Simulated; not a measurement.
Exchange energies: the exact (Fock) value of the Kohn-Sham orbitals and density-functional approximations, as 100 (|E| - |E exact|)/|E exact|, negative where the magnitude is too small. Species: Ne9+ 1s1; Ra+ [Rn] 7s1; Xe3+ [Kr] 4d10 5s2 5p3; H 1s1. Calculated with a radial shooting solver on a logarithmic mesh with Libxc functionals: non-relativistic Kohn-Sham, PBE, spin-polarised, spherical densities, point nucleus. Every spin shell is full or empty, so the densities are truly spherical. Functionals are evaluated on that one density, not self-consistently.

functional,Ne9+,Ra+,Xe3+,H
exact (hartree),-3.11872,-401.218,-178.151,-0.306825
LDA,-14.21,-3.69,-4.73,-14.03
B88,-0.84,+0.02,+0.01,-0.48
PBEsol,-6.30,-1.77,-2.22,-6.00
revPBE,-0.59,-0.30,-0.30,-0.18
RPBE,-0.37,-0.27,-0.25,+0.06
PW91,-1.75,0.00,-0.02,-1.35
WC,-4.01,-0.64,-0.85,-3.67
AM05,-11.00,-3.51,-4.42,-10.80
B86b,-1.11,-0.05,-0.02,-0.70
TPSS,+0.02,-0.49,-0.32,+0.24
MS2,+0.03,-0.71,-0.61,+0.30
Tao-Mo,+0.03,-0.87,-0.83,+0.31
MVS,+0.02,+0.03,+0.06,+0.25

Cost: 4 timed runs behind this needed 0.09 to 0.45 s of wall time each, on one thread (processor not recorded).
